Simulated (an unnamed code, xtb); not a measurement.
# Two structures of CHFGeNa+

We compare I, a singlet given by its coordinates, with II, a singlet given by its coordinates. Both are isolated ions in the gas phase, relaxed with PBE0-D3(BJ)/def2-SVP.

I (Å):

```tsv
atom	x (Å)	y (Å)	z (Å)
C	-3.0367	-1.3360	3.2077
F	-3.5605	0.8787	0.9721
Ge	-3.5726	-0.6885	1.6495
Na	-4.6858	-1.2179	5.0656
H	-2.6230	-2.3629	3.2174
```

Close contacts (Å): C1–Ge3 1.77, C1–Na4 2.49, F2–Ge3 1.71, C1–H5 1.11.

II (Å):

| atom | x (Å) | y (Å) | z (Å) |
| --- | --- | --- | --- |
| C | -3.1046 | -0.7813 | 2.5817 |
| F | -4.2815 | -0.0573 | 2.5178 |
| Ge | -1.7464 | -0.6577 | 3.8248 |
| Na | -5.4190 | -1.7331 | 3.4336 |
| H | -2.9646 | -1.3773 | 1.6625 |

Close contacts (Å): C1–F2 1.38, C1–Ge3 1.85, C1–Na4 2.64, F2–Na4 2.22, C1–H5 1.10.

Runs give these differences E(II) − E(I): GFN2-xTB −0.942 eV; HF/STO-3G −2.527 eV (at GFN2-xTB geometries); r2SCAN-D4/def2-SVP −0.691 eV (at GFN2-xTB geometries).

Estimate E(II) − E(I) at the level CCSD(T)/def2-TZVPP.

Calculated at CCSD(T)/def2-TZVPP: E(II) − E(I) = −0.511 eV, so structure II lies lower.

Level by level:

```
               level              geometry  E(II) − E(I) (eV)  departure from the last row (eV)  job, with rough time for the two
            GFN2-xTB              GFN2-xTB              −0.942                            −0.431                      optimisation
           HF/STO-3G              GFN2-xTB              −2.527                            −2.016              single point, 0.54 s
  r2SCAN-D4/def2-SVP              GFN2-xTB              −0.691                            −0.179               single point, 5.1 s
PBE0-D3(BJ)/def2-SVP  PBE0-D3(BJ)/def2-SVP              −1.021                            −0.510                optimisation, 78 s
       HF/def2-TZVPP  PBE0-D3(BJ)/def2-SVP              −0.967                            −0.456           part of the CCSD(T) run
      MP2/def2-TZVPP  PBE0-D3(BJ)/def2-SVP              −0.688                            −0.177           part of the CCSD(T) run
  CCSD(T)/def2-TZVPP  PBE0-D3(BJ)/def2-SVP              −0.511                                               single point, 3.7 min
```

None of the levels shown reverses the order. The largest departure from CCSD(T)/def2-TZVPP is that of HF/STO-3G, 2.016 eV.

With harmonic frequencies from PBE0-D3(BJ)/def2-SVP (ideal gas, rigid rotor, one conformer each, 298.15 K, 1 atm): the zero-point term adds +0.051 eV; ΔH is −0.467 and ΔG −0.455 eV.

The T1 diagnostic of structure I is large, so the coupled-cluster value is less sure. The correlated steps freeze 12 core orbitals; the filled d shell of Ge is correlated; the last core shell of Na is correlated, in a basis made for valence electrons. Programs: unnamed code, xtb 6.7.1; the last row on 1 thread of Arm Neoverse V1 on a shared host.
